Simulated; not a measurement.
Two isomers of CH3BFNO: A = `NB1OC1F`, B = `O/C=N/BF`.

Computed with an electronic-structure code on PBE0-D4/def2-TZVP structures; ΔE is electronic, products minus reactants. CCSD(T)/CBS adds triple-zeta CCSD(T) − MP2 to the extrapolated MP2 energy (def2 sets, frozen cores). Functionals use def2-TZVPP. B3LYP here is the variant with VWN-RPA as its local correlation; programs differ in this. One conformer a species, not always the lowest.

(1) Which is lower in electronic energy at CCSD(T)/CBS, and by how much? (Estimate.)

(2) Give E(B) − E(A) in kcal/mol with B3LYP-D4, PBE0-D4, CCSD/def2-TZVPP, r2SCAN-D4, HF/def2-TZVPP, PBE-D4, B3LYP. (An estimate is asked.)

(3) Does the order hold for the free energy at 298.15 K (harmonic terms from PBE0-D4)? (An estimate is asked.)

Largest T1 diagnostic: 0.015.

Answers

(1) The calculation gave: B, by 23.2 kcal/mol.

(2) The program gave: B3LYP-D4 -25.3, PBE0-D4 -21.3, CCSD/def2-TZVPP -23.8, r2SCAN-D4 -22.8, HF/def2-TZVPP -29.5, PBE-D4 -21.6, B3LYP -25.4. None reverses the order clearly.

(3) Computed: Yes: G(B) − G(A) = -25.2 kcal/mol, for one conformer each.

At CCSD(T), def2-SVP lies −2.9 kcal/mol from the extrapolated value and def2-TZVPP −0.6 kcal/mol. Leaving LDA and LC-ωPBE aside and taking each functional with its dispersion term where it has one, the values, not all of them listed here, spread over 4.9 kcal/mol, from BLYP-D4 to ωB97X-V. LDA lies +2.2 kcal/mol from PBE without D4.

Wall times of runs on species here (8 atoms): BLYP-D4/def2-TZVPP single point (2 runs), 1.6 to 2.2 s each; PBE0-D4/def2-TZVPP single point (2 runs), 1.9 to 2.8 s each; wB97X-V/def2-TZVPP single point (2 runs), 7 to 7.5 s each; PBE0-D4/def2-TZVP vibrational analysis (2 runs), 85 s to 1.8 min each. They ran on 2 threads of Arm Neoverse V2. The hosts were shared, and the program was a development build.
